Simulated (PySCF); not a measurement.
CH8Ge2O2S

The system: CH8Ge2O2S, a small molecule; neutral, singlet. The structure, one conformer, was relaxed in the gas phase by PBE0-D3(BJ)/def2-SVP. No frequency run checks that it is a minimum.

SMILES: SC([O][GeH3])[O][GeH3]

Coordinates in Å:
```
C1     -0.401   -1.015   -0.426
O2     -1.495   -0.432   -0.985
Ge3    -1.723    1.354   -0.807
O4      0.052   -0.228    0.617
Ge5     1.593   -0.607    1.488
S6      0.957   -1.351   -1.669
H7     -0.666   -2.037   -0.087
H8     -2.118    1.715    0.630
H9     -0.448    2.092   -1.256
H10    -2.876    1.606   -1.787
H11     1.704   -2.132    1.631
H12     2.782    0.001    0.735
H13     1.371    0.083    2.842
H14     1.169   -0.046   -1.948
```

Shieldings: GIAO PBE0/pcSseg-1. Shifts are against computed references at the same level: C TMS (σ 184.4 ppm), H TMS (σ 31.27 ppm). Core levels by delta-SCF with SCAN, pcX-2 on the ionised atom and pcseg-1 elsewhere, spin-free X2C (2p3/2 is the spin-free 2p value less a third of a first-order spin-orbit splitting); from the vacuum level, for chosen atoms.

(1) Give the shieldings and core levels atom by atom.

(2) By CAM-B3LYP/def2-SVPD (TDDFT singlets, Tamm-Dancoff triplets, ionisation by delta-SCF), where does absorption start, and what does vertical ionisation take?

Answers

(1) 
| atoms | bonded to | σ (ppm) | δ (ppm) | core level (eV) |
| --- | --- | --- | --- | --- |
| C1 | 2 O + 1 S + 1 H | 74.7 | 109.7 | 1s 294.17 |
| O2 | 1 C + 1 Ge | 222.0 | - | 1s 537.75 |
| Ge3 | 1 O + 3 H | 1449.2 | - | - |
| O4 | 1 C + 1 Ge | 218.0 | - | 1s 537.90 |
| Ge5 | 1 O + 3 H | 1433.2 | - | - |
| S6 | 1 C + 1 H | 461.5 | - | 2p3/2 169.00 |
| H7 | 1 C | 24.85 | 6.42 | - |
| H8 H9 H10 | 1 Ge | 26.36 | 4.91 | - |
| H11 H12 H13 | 1 Ge | 26.30 | 4.97 | - |
| H14 | 1 S | 28.48 | 2.79 | - |

Values are those of this one static structure, with the three H of a rotating XH3 group averaged; atoms that internal rotation interchanges would show their mean in an NMR spectrum.

(2) The lowest singlet lies at 5.56 eV (f 0.007), the strongest of the first 6 at 6.87 eV (f 0.022), the lowest triplet at 5.11 eV; vertical ionisation takes 9.27 eV.

Shieldings and excitations lack spin-orbit coupling, which matters at and next to atoms heavier than Zn.

Run times: 3 timed runs behind this (inputs of 14 atoms) needed 42 s to 3.2 min of wall time each, on one thread of Arm Neoverse V1. For example: PBE0/pcSseg-1 NMR shielding, 42 s; TDDFT CAM-B3LYP/def2-SVPD, 3.2 min. The times give a sense of scale, and aren't a controlled comparison. The hosts were shared, so the times are rough.
